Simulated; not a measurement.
`N#C[CH2][AlH2]` + CH₃NH₂ → `C[NH][AlH2]` + `CC#N` at 500 K and 1 bar (ligand exchange at the Al–C bond).

Program: an electronic-structure code. Geometries: PBE0-D4/def2-TZVP. ΔE: electronic, gas phase. CCSD(T)/CBS adds triple-zeta CCSD(T) − MP2 to the extrapolated MP2 energy (def2 sets, frozen cores). This one scheme is used for every species.

| species | CCSD(T)/CBS energy (Eh) | H − E (kJ/mol) | S (J/(mol·K)) |
| --- | --- | --- | --- |
| `N#C[CH2][AlH2]` | -375.19563 | 165.2 | 368.5 |
| CH₃NH₂ | -95.75281 | 191.8 | 270.3 |
| `C[NH][AlH2]` | -338.38977 | 213.6 | 341.5 |
| `CC#N` | -132.59492 | 143.3 | 273.0 |

H − E and S are ideal-gas, rigid-rotor, harmonic terms from PBE0-D4/def2-TZVP. 1 Eh = 2625.50 kJ/mol, R = 8.31446 J/(mol·K).

Q: By hand: ΔE, ΔH, ΔS and ΔG.

A: ΔE = (-338.38977) + (-132.59492) − (-375.19563) − (-95.75281) = -0.03625 Eh = -95.2 kJ/mol. Δ(H − E) = 213.6 + 143.3 − 165.2 − 191.8 = -0.1, so ΔH = -95.3 kJ/mol. ΔS = 341.5 + 273.0 − 368.5 − 270.3 = -24.3 J/(mol·K). ΔG = -95.3 − 500 × (-24.3)/1000 = -83.1 kJ/mol.

Q: By hand: the equilibrium constant, and the temperature at which ΔG would vanish if ΔH and ΔS stayed fixed.

A: log₁₀ K = −ΔG/(RT ln 10) = 8.7. ΔG = 0 at ΔH/ΔS = 3922 K, far beyond where these terms or the molecules hold.

ΔH outweighs TΔS. A doubt of 5 kJ/mol in ΔE shifts log₁₀ K by 0.5 here. Modes under 60 cm⁻¹, often nearly free rotors, make the harmonic entropy too high. These are equilibria of isolated gas molecules and say nothing of rates. Largest T1 diagnostic: 0.013 (customary marks: 0.02 for closed shells, 0.045 for open ones).

Wall times of runs on species here (6 to 9 atoms): PBE0-D4/def2-TZVP relaxation (4 runs), 2.1 to 63 s each; PBE0-D4/def2-TZVP vibrational analysis (4 runs), 12 to 86 s each. They ran on 2 to 4 threads of Arm Neoverse V2 or Intel Xeon Platinum 8488C (where recorded). Some hosts were shared with other jobs. The program was a development build.
